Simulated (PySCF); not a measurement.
Calculation: PBE-D3(BJ)/def2-TZVP // BP86-D3(BJ)/def2-SVP (PySCF 2.14.0). Isolated molecules, 0 K electronic values unless said otherwise. One relaxed conformer stands for a flexible species; it need not be the lowest. 

Reference species: [Ti(CH3)2(SH)2] (neutral, multiplicity 1).

| Item | Value |
|---|---|
| charge on the central atom (Mulliken) | 0.88 e |
| charge on the central atom (meta-Löwdin) | 1.07 e |
| LUMO | -3.36 eV |

Changed species: [Ti(SH)4] (4 of 4 CH3 replaced by SH; the reference has 2 of 4 CH3 replaced by SH).

What does the change do to the charge on the central atom (Mulliken), charge on the central atom (meta-Löwdin) and LUMO?

the charge on the central atom (Mulliken) falls by 0.25 e, to 0.63 e; the charge on the central atom (meta-Löwdin) falls by 0.17 e, to 0.90 e; the LUMO falls by 0.51 eV, to -3.87 eV.
